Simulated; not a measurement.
CH6AlIn, SMILES `[AlH2][CH2][InH2]`. Total charge 0; spin multiplicity 1. In takes the def2 core potential.

Z-matrix (Å, degrees):
```
C
In 1 2.157
Al 1 1.929 2 115.9
H 1 1.095 2 105.0 3 -121.9
H 1 1.095 2 104.9 3 121.7
H 2 1.726 1 119.1 3 90.7
H 2 1.727 1 119.1 3 -89.8
H 3 1.590 1 120.1 2 88.3
H 3 1.590 1 120.2 2 -88.8
```

Question: What are the harmonic wavenumbers in cm⁻¹ at PBE0-D4/def2-TZVP (finite differences of forces, unscaled)? (An estimate is asked.)

Answer: the program gave: 78, 108, 114, 341, 412, 436, 485, 591, 614, 677, 699, 782, 838, 898, 1353, 1806, 1809, 1908, 1912, 3050, 3128.

Question: Is this a minimum?

Answer: Yes, all 21 modes are real.

Question: Give the ideal-gas thermochemistry at 298.15 K and 1 bar (rigid rotor, harmonic oscillator; point group Cs, symmetry number 1).

Answer: Zero-point energy 131.8 kJ/mol; H(298) − E = 152.7 kJ/mol; entropy 350.6 J/(mol·K), of which translation 172.1, rotation 110.5, vibration 67.9; G(298) − E = 48.1 kJ/mol. Modes under 100 cm⁻¹ are hindered rotations or soft bends, so the harmonic entropy is rough.

Question: And at 400, 500, 600, 800 and 1000 K?

Answer: 
| T (K) | H − E (kJ/mol) | S (J/mol/K) | G − E (kJ/mol) |
| --- | --- | --- | --- |
| 400 | 164.3 | 384.1 | 10.7 |
| 500 | 177.3 | 413.0 | -29.2 |
| 600 | 191.4 | 438.7 | -71.8 |
| 800 | 222.3 | 483.0 | -164.1 |
| 1000 | 255.7 | 520.3 | -264.5 |

Question: Rotational constants (cm⁻¹)?

Answer: 0.5909, 0.05293, 0.05156.

Wall times of runs on this molecule (9 atoms): PBE0-D4/def2-TZVP relaxation, 50 s; PBE0-D4/def2-TZVP vibrational analysis, 1.8 min. They ran on 2 threads of AMD EPYC 7R13. The hosts were shared with other jobs. The program was a development build.
